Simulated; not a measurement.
Q: Isoelectronic series with 86 electrons, each ion in its NIST ground configuration. Method: scalar-relativistic Kohn-Sham, PBE, spin-polarised, spherical densities, finite nucleus; open shells are filled with parallel spins first (spin-orbit coupling, left out, can overturn this in heavy ions); Fermi nuclear charge, rms radius of each element as measured or else 0.836 A^(1/3) + 0.57 fm; computed with a radial shooting solver on a logarithmic mesh with Libxc functionals. Total energies (hartree) and mean radii <r> (bohr) (* marks an orbital that is empty in some or all of the ions):

| ion | configuration | E (hartree) | 6p* | 6s |
|---|---|---|---|---|
| Rn | [Rn] | -23547.3841 | 2.479 | 1.865 |
| Ac3+ | [Rn] | -25690.2031 | 1.922 | 1.589 |
| U6+ | [Rn] | -27954.7641 | 1.630 | 1.394 |
| Am9+ | [Hg] 5f3 6p3 | -30346.5395 | 1.461 | 1.270 |
| Cf12+ | [Hg] 5f4 6p2 | -32873.7722 | 1.319 | 1.156 |

Estimate the row of Md15+ ([Hg] 5f6).

A: E (hartree) -35541.3574; 6p* 1.212; 6s 1.065.

Timing: 6 timed runs behind this took 0.24 to 0.26 s of wall time each (median 0.25 s), on one thread (processor not recorded).
